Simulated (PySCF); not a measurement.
lithium hydride (HLi), singlet, at a GFN2-xTB geometry (such geometries of metal compounds can be far from the true shape).

Input for PySCF:
```python
from pyscf import gto, scf, dft

mol = gto.M(
    atom='''
Li   -0.000000   -0.000000   -0.343562
H     0.000000    0.000000    1.030685
''',
    basis='6-31g*',
    charge=0,
    spin=0,
    verbose=4,
)

mf = dft.RKS(mol)
mf.xc = 'b3lyp'
mf.kernel()
```

What does this run give for the number of basis functions, Mulliken (on the basis functions themselves) charges in atom order, HOMO energy, nuclear repulsion energy?


- number of basis functions: 16
- Mulliken (on the basis functions themselves) charges in atom order: Li1 0.08, H2 -0.08
- HOMO energy: -5.51 eV
- nuclear repulsion energy: 1.1552 Eh
